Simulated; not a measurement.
Species: the cadmium ion Cd3+. Configuration: [Kr] 4d9.

Calculated with a radial shooting solver on a logarithmic mesh with Libxc functionals: Dirac Kohn-Sham, PBE, spin-unpolarised, spherical densities, finite nucleus; open shells fill j = l - 1/2 first; Fermi nuclear charge, rms radius 4.6087 fm.

Energy parts (hartree):
part                        energy
total                  -5593.55302
kinetic                 5865.37508
electron-nucleus      -13512.56261
Hartree                 2207.27718
exchange-correlation    -153.64266

Orbitals (lengths in bohr, moments of r in powers of bohr; r(90%) holds 90 % of the orbital's charge):
orbital  occ.  eigenvalue (hartree)  r(90%)      <r>      <r^4>     <r^2>
1s1/2       2             -975.4853  0.0546  0.03040  4.065e-06  0.001250
2s1/2       2             -145.9135   0.203   0.1313  0.0007161   0.02037
2p1/2       2             -135.9309   0.182   0.1112  0.0004648   0.01520
2p3/2       4             -128.8580   0.189   0.1164  0.0005392   0.01652
3s1/2       2             -28.27237   0.527   0.3580    0.03299    0.1467
3p1/2       2             -24.27159   0.526   0.3494    0.03245    0.1420
3p3/2       4             -23.00823   0.542   0.3604    0.03650    0.1508
3d3/2       4             -15.92901   0.526   0.3326    0.03240    0.1317
3d5/2       6             -15.67227   0.531   0.3361    0.03363    0.1344
4s1/2       2              -5.19345    1.27   0.8759      1.127    0.8686
4p1/2       2              -3.90525    1.37   0.9324      1.536    0.9938
4p3/2       4              -3.68831    1.42   0.9619      1.742     1.058
4d3/2       4              -1.69978    1.85    1.190      5.050     1.674
4d5/2       5              -1.67138    1.87    1.203      5.290     1.713
5s1/2       0              -1.18508    3.27    2.276      49.13     5.804
5p1/2       0              -0.90665    3.78    2.616      86.83     7.680
5p3/2       0              -0.88139    3.87    2.683      95.47     8.067

The highest occupied level is 4d5/2 at -45.481 eV. The electron density at the nucleus is 1.595e+05 e/bohr^3. The density falls to 0.001 e/bohr^3 at r = 3.03 bohr.

The calculation behind this needed 0.17 s on one thread (processor not recorded).
